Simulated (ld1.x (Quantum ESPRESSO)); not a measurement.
# Building the RRKJ potential for lanthanum (LDA (PZ), fully relativistic).

lanthanum, norm-conserving RRKJ (Kleinman–Bylander form), made with ld1.x (Quantum ESPRESSO) 7.5 (LDA (PZ), fully relativistic). Core [Kr] 4d10, reference 4f0 5s2 5p6 5d1 6s2 6p0. Waves: 5s (bound): rc 2.75 bohr; 5p (bound): rc 2.80 bohr; 5d (bound): rc 4.00 bohr; 4f (bound, empty): rc 1.20 bohr. Local part: the f channel. Core correction: none. rho0 = 0.005.

Open shells are filled in proportion to 2j + 1 (rel_dist='average').

Occupied shells without a wave of their own: 6s. They enter only through the test configuration that unscreens the potential.

All-electron outer shells of the reference configuration (LDA (PZ), scalar-relativistic, ld1.x):

```
shell  level (eV)  outermost node (bohr)  outermost maximum (bohr)
   4p     -199.60                   0.34                      0.63
   4d     -103.83                   0.32                      0.68
   5s      -39.06                   0.77                      1.41
   5p      -22.48                   0.83                      1.58
   4f       -4.58                      –                      0.75
   6s       -3.82                   1.86                      3.74
   5d       -3.21                   0.95                      2.24
   6p       -1.41                   2.20                      4.93
```

Question: Is a potential produced?

Answer: No. ld1.x (Quantum ESPRESSO) 7.5 stopped with "run_pseudo: Errors in PS-KS equation": the pseudo-atom solver did not find the valence states with the expected number of nodes, which is the usual sign of a ghost state. Before that it printed "Warning: n=2, l=0 expected 1 nodes, found 3".

The run behind this lasted 0.91 s of wall time on one thread (processor not recorded).
